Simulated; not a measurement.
Values are calculated unless marked as measured or tabulated.
The astatine ion At43+, 42 electrons, occupied as [Kr] 4d6 (the NIST ground configuration).

Level of theory: scalar-relativistic Kohn-Sham, BLYP, spin-polarised, spherical densities, point nucleus; open shells are filled with parallel spins first (spin-orbit coupling, left out, can overturn this in heavy ions) (a radial shooting solver on a logarithmic mesh with Libxc functionals).

Energy parts (hartree):
| part | energy |
|---|---|
| total | -21675.6500 |
| kinetic | 24951.0213 |
| electron-nucleus | -51118.9059 |
| Hartree | 4823.9139 |
| exchange-correlation | -331.6793 |

Orbitals (lengths in bohr, moments of r in powers of bohr):
| orbital | occ. | eigenvalue (hartree) | <r> | <r^4> |
|---|---|---|---|---|
| 1s up | 1 | -3599.257 | 0.01528 | 2.946e-07 |
| 1s down | 1 | -3599.253 | 0.01528 | 2.946e-07 |
| 2s up | 1 | -712.4965 | 0.06426 | 0.00004183 |
| 2s down | 1 | -712.3043 | 0.06426 | 0.00004182 |
| 2p up | 3 | -616.7255 | 0.05882 | 0.00003563 |
| 2p down | 3 | -616.5640 | 0.05881 | 0.00003562 |
| 3s up | 1 | -227.6114 | 0.1646 | 0.001434 |
| 3s down | 1 | -227.5155 | 0.1645 | 0.001431 |
| 3p up | 3 | -200.3460 | 0.1667 | 0.001607 |
| 3p down | 3 | -200.2396 | 0.1666 | 0.001602 |
| 3d up | 5 | -174.4016 | 0.1508 | 0.001208 |
| 3d down | 5 | -174.2412 | 0.1508 | 0.001205 |
| 4s up | 1 | -100.7864 | 0.3361 | 0.02245 |
| 4s down | 1 | -100.3305 | 0.3362 | 0.02250 |
| 4p up | 3 | -90.90986 | 0.3503 | 0.02717 |
| 4p down | 3 | -90.46168 | 0.3505 | 0.02728 |
| 4d up | 5 | -80.69662 | 0.3497 | 0.02855 |
| 4d down | 1 | -80.24768 | 0.3500 | 0.02871 |
| 5s up | 0 | -56.31013 | 0.5879 | 0.1996 |
| 5s down | 0 | -56.10856 | 0.5900 | 0.2024 |
| 5p up | 0 | -51.97223 | 0.6165 | 0.2443 |
| 5p down | 0 | -51.79634 | 0.6190 | 0.2480 |

The highest occupied level is 4d down at -2183.7 eV. For comparison, the ionisation energy in NIST's Atomic Spectra Database is 2203 eV (theoretical). In exact Kohn-Sham theory the highest level is minus the ionisation energy, but local and semilocal functionals leave it too shallow, through self-interaction and a potential that decays too fast; potentials with the right tail come closer. Summed over all electrons, <r^2> = 2.482 bohr^2, which gives a Langevin (diamagnetic) susceptibility term of -1.97 x 10^-6 cm^3/mol.

Run time: the calculation behind this took 0.19 s on one thread (processor not recorded).
